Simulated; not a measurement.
The nuclear charge of the astatine ion At+ is varied continuously with 84 electrons held in [Hg] 6p4. Calculated with a radial shooting solver on a logarithmic mesh with Libxc functionals: Dirac Kohn-Sham, BLYP, spin-unpolarised, spherical densities, point nucleus; open shells fill j = l - 1/2 first. By the Hellmann-Feynman theorem dE/dZ = E(electron-nucleus)/Z, the electronic potential at the nucleus.

Z      E (hartree)  E(electron-nucleus)/Z (hartree)   HOMO  e(HOMO) (eV)  <r> HOMO (bohr)
84     -22248.9365                         -672.886  6p3/2        -4.622            3.005
84.25  -22417.5732                         -676.208  6p3/2        -6.578            2.878
84.5   -22587.0413                         -679.538  6p3/2        -8.661            2.770
84.75  -22757.3428                         -682.876  6p3/2       -10.859            2.677
85     -22928.4798                         -686.222  6p3/2       -13.164            2.594
85.25  -23100.4546                         -689.578  6p3/2       -15.569            2.521
85.5   -23273.2696                         -692.943  6p3/2       -18.070            2.454
85.75  -23446.9271                         -696.318  6p3/2       -20.662            2.393
86     -23621.4297                         -699.704  6p3/2       -23.341            2.338

The central difference of E at Z = 85 is -686.224 hartree, to compare with the third column; the second derivative is -13.4 hartree.

Cost: 9 timed runs behind this took 0.17 to 0.18 s of wall time each (median 0.18 s), on one thread (processor not recorded).
